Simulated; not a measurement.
The numbers below are computed, except where a source is named.
All-electron atom: Rb in [Kr] 5s1.

Code: a radial shooting solver on a logarithmic mesh with Libxc functionals. Model: Dirac Kohn-Sham, B86b exchange with PBE correlation, spin-unpolarised, spherical densities, finite nucleus; Fermi nuclear charge, rms radius 4.2036 fm.

Energy parts (eV):
part                       energy
total                  -81141.659
kinetic                 83451.760
electron-nucleus      -195902.693
Hartree                 34065.374
exchange-correlation    -2756.099

Orbitals (lengths in bohr, moments of r in powers of bohr; <r^-3> diverges for s and p1/2):
orbital  occ.  eigenvalue (eV)   <1/r>  <r^-3>      <r>
1s1/2       2        -15030.16   37.88       -  0.04029
2s1/2       2        -2007.448   8.504       -   0.1775
2p1/2       2        -1820.699   8.473       -   0.1522
2p3/2       4        -1759.895   8.162    1566   0.1563
3s1/2       2        -297.9416   2.823       -   0.5103
3p1/2       2        -231.0326   2.711       -   0.5116
3p3/2       4        -221.9005   2.636   237.6   0.5220
3d3/2       4        -104.8669   2.402   31.72   0.5231
3d5/2       6        -103.3168   2.382   30.56   0.5269
4s1/2       2         -31.9035  0.9217       -    1.455
4p1/2       2         -16.5728  0.7821       -    1.701
4p3/2       4         -15.6938  0.7624   22.89    1.739
5s1/2       1          -2.2471  0.2411       -    5.232
5p1/2       0          -0.7731  0.1665       -    7.476
5p3/2       0          -0.7431  0.1636  0.7904    7.604

The highest occupied level is 5s1/2 at -2.247 eV. The density falls to 0.001 e/bohr^3 at r = 4.52 bohr. For comparison, the ionisation energy in NIST's Atomic Spectra Database is 4.177 eV (measured). In exact Kohn-Sham theory the highest level is minus the ionisation energy, but local and semilocal functionals leave it too shallow, through self-interaction and a potential that decays too fast; potentials with the right tail come closer.

Beside tabulated values, note that spin-unpolarised runs miss the spin-polarisation part of the exchange energy of open shells.

Cost: the run behind this took 0.16 s (wall time) on one thread (processor not recorded).
